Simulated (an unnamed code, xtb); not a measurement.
**Relative energy of two isomers of C2H10BOPSi**

We compare X, `COB(C)P[SiH3]`, a singlet, with Y, `CCOBP[SiH3]`, a singlet. Both are isolated molecules in the gas phase, relaxed with B3LYP-D3(BJ)/def2-SVP, each in the lowest conformer that the search found.

X (Å):

```yaml
atoms:
  - { symbol: C, position_ang: [0.2631, 0.2823, 2.5234] }
  - { symbol: C, position_ang: [0.8563, 1.9879, 0.1323] }
  - { symbol: B, position_ang: [-0.0958, 0.7308, 0.1455] }
  - { symbol: O, position_ang: [-0.3161, -0.0074, 1.2644] }
  - { symbol: P, position_ang: [-1.1152, 0.1630, -1.3982] }
  - { symbol: Si, position_ang: [-0.7526, -2.0632, -1.2188] }
  - { symbol: H, position_ang: [-0.0875, 1.2531, 2.9120] }
  - { symbol: H, position_ang: [1.3642, 0.3058, 2.4658] }
  - { symbol: H, position_ang: [-0.0368, -0.5077, 3.2263] }
  - { symbol: H, position_ang: [0.8567, 2.5317, -0.8227] }
  - { symbol: H, position_ang: [1.8952, 1.6690, 0.3376] }
  - { symbol: H, position_ang: [0.5898, 2.6997, 0.9340] }
  - { symbol: H, position_ang: [-0.1420, 0.4443, -2.4022] }
  - { symbol: H, position_ang: [0.6449, -2.4196, -0.8290] }
  - { symbol: H, position_ang: [-1.6876, -2.6057, -0.1945] }
  - { symbol: H, position_ang: [-1.0503, -2.7084, -2.5318] }
```

Y (Å):

```yaml
atoms:
  - { symbol: C, position_ang: [-2.3595, -1.4439, -1.1596] }
  - { symbol: C, position_ang: [-1.3010, -1.8182, -0.1386] }
  - { symbol: B, position_ang: [0.5544, -0.2538, 0.1514] }
  - { symbol: O, position_ang: [-0.7065, -0.6441, 0.4114] }
  - { symbol: P, position_ang: [1.2032, 1.3349, 1.0184] }
  - { symbol: Si, position_ang: [-0.5880, 2.6601, 0.6107] }
  - { symbol: H, position_ang: [-2.8629, -2.3477, -1.5375] }
  - { symbol: H, position_ang: [-3.1177, -0.7859, -0.7080] }
  - { symbol: H, position_ang: [-1.9098, -0.9144, -2.0143] }
  - { symbol: H, position_ang: [-0.5185, -2.4521, -0.5909] }
  - { symbol: H, position_ang: [-1.7492, -2.3756, 0.6999] }
  - { symbol: H, position_ang: [1.2757, -0.9205, -0.5601] }
  - { symbol: H, position_ang: [2.0478, 1.7993, -0.0318] }
  - { symbol: H, position_ang: [-1.6391, 2.3284, 1.6119] }
  - { symbol: H, position_ang: [-1.1615, 2.4979, -0.7586] }
  - { symbol: H, position_ang: [-0.1818, 4.0852, 0.7864] }
```

Question: Which of the two would you expect CCSD(T)/def2-SVP + ΔMP2/def2-TZVPP electronic energies to favour?

Answer: Structure X; the calculation gives E(Y) − E(X) = +29.3 kJ/mol.

The same difference at several levels:

```json
{"level": "GFN2-xTB", "geometry": "GFN2-xTB", "E(Y) − E(X) (kJ/mol)": "−24.8", "departure from the last row (kJ/mol)": "−54.1", "job, with rough time for the two": "optimisation"}
{"level": "HF/STO-3G", "geometry": "GFN2-xTB", "E(Y) − E(X) (kJ/mol)": "+22.1", "departure from the last row (kJ/mol)": "−7.2", "job, with rough time for the two": "single point, 0.38 s"}
{"level": "r2SCAN-D4/def2-SVP", "geometry": "GFN2-xTB", "E(Y) − E(X) (kJ/mol)": "+33.1", "departure from the last row (kJ/mol)": "+3.7", "job, with rough time for the two": "single point, 4 s"}
{"level": "B3LYP-D3(BJ)/def2-SVP", "geometry": "B3LYP-D3(BJ)/def2-SVP", "E(Y) − E(X) (kJ/mol)": "+28.8", "departure from the last row (kJ/mol)": "−0.5", "job, with rough time for the two": "optimisation, 86 s"}
{"level": "HF/def2-SVP", "geometry": "B3LYP-D3(BJ)/def2-SVP", "E(Y) − E(X) (kJ/mol)": "+25.3", "departure from the last row (kJ/mol)": "−4.0", "job, with rough time for the two": "part of the CCSD(T) run"}
{"level": "MP2/def2-SVP", "geometry": "B3LYP-D3(BJ)/def2-SVP", "E(Y) − E(X) (kJ/mol)": "+27.7", "departure from the last row (kJ/mol)": "−1.6", "job, with rough time for the two": "part of the CCSD(T) run"}
{"level": "CCSD(T)/def2-SVP", "geometry": "B3LYP-D3(BJ)/def2-SVP", "E(Y) − E(X) (kJ/mol)": "+25.5", "departure from the last row (kJ/mol)": "−3.9", "job, with rough time for the two": "single point"}
{"level": "CCSD(T)/def2-SVP + ΔMP2/def2-TZVPP", "geometry": "B3LYP-D3(BJ)/def2-SVP", "E(Y) − E(X) (kJ/mol)": "+29.3", "departure from the last row (kJ/mol)": "", "job, with rough time for the two": "single point, 61 s"}
```

As drawn, Y has 1 C–C, 1 B–H in place of 1 C–B, 1 C–H.

GFN2-xTB puts the two in the other order. The largest departure from CCSD(T)/def2-SVP + ΔMP2/def2-TZVPP is that of GFN2-xTB, 54.1 kJ/mol. The last row adds to CCSD(T) the change of the MP2 difference between the two basis sets, here +3.9 kJ/mol.

With thermal terms from frequencies at re-optimised GFN2-xTB minima (ideal gas, soft modes damped towards free rotors, one conformer each, 298.15 K, 1 atm): on the last row, ΔE + ΔZPE = +29.7, ΔH = +28.0, ΔG = +31.8 kJ/mol.

The correlated steps freeze 14 core orbitals. Run with the unnamed code, xtb 6.7.1; the last row on 4 threads of Arm Neoverse V1 on a shared host.
